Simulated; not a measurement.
GeC₅. The state is a singlet with charge 0. Geometry PBE-D4/def2-SVP.

```xyz
6

Ge    1.467    2.149   -2.626
C    -0.815   -1.180    1.450
C    -0.302   -0.423    0.518
C    -1.308   -1.951    2.389
C     0.219    0.328   -0.406
C     0.738    1.077   -1.326
```

The 6-31G sets use Cartesian d functions. B3LYP takes the VWN-RPA correlation. The restricted singlet is unstable towards broken spin symmetry in Hartree–Fock (as tested in another run); at HF/6-31G, PBE-D4/def2-TZVPD, BLYP-D4/def2-TZVP, B3LYP-D4/6-31G and others this wasn't settled. At PBE-D4/def2-TZVPD, BLYP-D4/def2-TZVP an occupied level of the charge 0 singlet lies above an empty one (by up to 0.23 eV), so this SCF solution is probably not the lowest. The geometry of the singlet was relaxed on an unsound state (an occupied level 0.25 eV above an empty one). At PBE0-D4/def2-TZVP a triplet of charge 0 lies 0.58 eV below the restricted singlet at the same geometry. The structure comes from a short search, and lower isomers may exist.

Problem. Estimate the orbital energies around the gap (eV) with HF/6-31G, PBE-D4/def2-TZVPD, BLYP-D4/def2-TZVP, B3LYP-D4/6-31G, PBE0-D4/def2-TZVPD.

Solution. 
| orbital | HF/6-31G | PBE-D4/def2-TZVPD | BLYP-D4/def2-TZVP | B3LYP-D4/6-31G | PBE0-D4/def2-TZVPD |
| --- | --- | --- | --- | --- | --- |
| HOMO−5 | -13.78 | -9.69 | -9.48 | -10.70 | -11.12 |
| HOMO−4 | -12.16 | -8.42 | -8.28 | -9.10 | -9.65 |
| HOMO−3 | -12.06 | -7.94 | -7.71 | -8.40 | -8.84 |
| HOMO−2 | -11.11 | -7.71 | -7.50 | -8.37 | -8.74 |
| HOMO−1 | -10.38 | -6.80 | -6.68 | -7.63 | -8.41 |
| HOMO | -7.46 | -5.46 | -5.26 | -5.78 | -6.20 |
| LUMO | -1.60 | -5.69 | -5.49 | -4.88 | -4.96 |
| LUMO+1 | -0.14 | -3.80 | -3.63 | -2.85 | -3.03 |
| LUMO+2 | 0.87 | -3.57 | -3.41 | -2.81 | -2.91 |
| LUMO+3 | 3.76 | -0.86 | -0.66 | 0.62 | 0.10 |
| LUMO+4 | 4.57 | -0.65 | -0.47 | 0.63 | 0.32 |
| LUMO+5 | 5.22 | -0.38 | 0.40 | 1.04 | 0.33 |

Run times: 5 timed runs behind this (inputs of 6 atoms) took 1.1 to 17 s of wall time each (median 12 s), on 4 threads of Arm Neoverse V1. For example: B3LYP-D4/6-31G single point, 7 s; BLYP-D4/def2-TZVP single point, 12 s; PBE-D4/def2-TZVPD single point, 15 s; PBE0-D4/def2-TZVPD single point, 17 s. Launch command: `dft run in.yaml --threads 4 --pin off --events-out ev --progress --plain --max-ram 4787MiB`. Each time covers all that its run computed. The hosts were shared with other jobs. The program was a development build.
